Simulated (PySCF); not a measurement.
From one molecule to another.

First species: C3H11FO3Si3.
SMILES: `C[C@@H](F)C[SiH]1O[SiH2]O[SiH2]O1`

Second species: H₆N₂OSi₂.
InChI=1S/H6N2OSi2/c3-5-1-4-2-5/h1-3,5H,4H2

Levels: CAM-B3LYP/def2-SVPD for HOMO energy, LUMO energy, HOMO–LUMO gap and static isotropic polarisability; TDDFT CAM-B3LYP/def2-SVPD for lowest singlet excitation; TDA CAM-B3LYP/def2-SVPD for lowest triplet excitation (Tamm–Dancoff); ΔSCF CAM-B3LYP/def2-SVPD for vertical ionisation energy. Geometries: PBE0-D3(BJ)/def2-SVP. Each species is one conformer at its optimised geometry, gas phase, non-relativistic unless stated; the electronic structure was computed with PySCF and density fitting.

The conformers computed, where there is a choice (atom-mapped SMILES and torsion angles):
- `[OH:1][SiH:2]1[NH:3][SiH2:4][NH:5]1`: H–O1–Si2–N3 50°

The conformers of `C[C@@H](F)C[SiH]1O[SiH2]O[SiH2]O1` aren't listed.

Problem. Which has the higher S1 energy?

Solution. The first: 7.54 eV against 6.24 eV, a difference of 1.30 eV.

Problem. Which of the two has the higher HOMO energy, and by how much?

Solution. The second: -8.75 eV against -9.59 eV, a difference of 0.84 eV.

Problem. Which of the two has the higher LUMO energy, and by how much?

Solution. The first: 0.93 eV against 0.88 eV, a difference of 0.05 eV.

Problem. Which of the two has the higher T1 energy, and by how much?

Solution. The first: 7.20 eV against 5.96 eV, a difference of 1.24 eV.

Problem. Which of the two has the higher HOMO–LUMO gap, and by how much?

Solution. The first: 10.52 eV against 9.63 eV, a difference of 0.89 eV.

Problem. Which of the two has the higher static isotropic polarisability, and by how much?

Solution. The first: 112.8 au against 65.6 au, a difference of 47.2 au.

Problem. Which of the two has the higher vertical ionisation energy, and by how much?

Solution. The first: 10.25 eV against 9.52 eV, a difference of 0.73 eV.

On the first: The polarisability is 16.71 Å³ as a volume (1 au = 0.148185 Å³), or 1.08 au for each of the 104 electrons. The ΔSCF ionisation energy exceeds −ε(HOMO) by 0.66 eV with CAM-B3LYP.

On the second: The principal polarisabilities are 59.7, 61.0 and 76.2 au; their mean is the isotropic value. In wavenumbers S1 is 50300 cm⁻¹ (1 eV = 8065.54 cm⁻¹).

Of two timed runs behind this (TDDFT CAM-B3LYP/def2-SVPD; inputs of 11 to 21 atoms), the shorter needed 50 s of wall time and the longer 9.6 min, on one thread (processor not recorded).
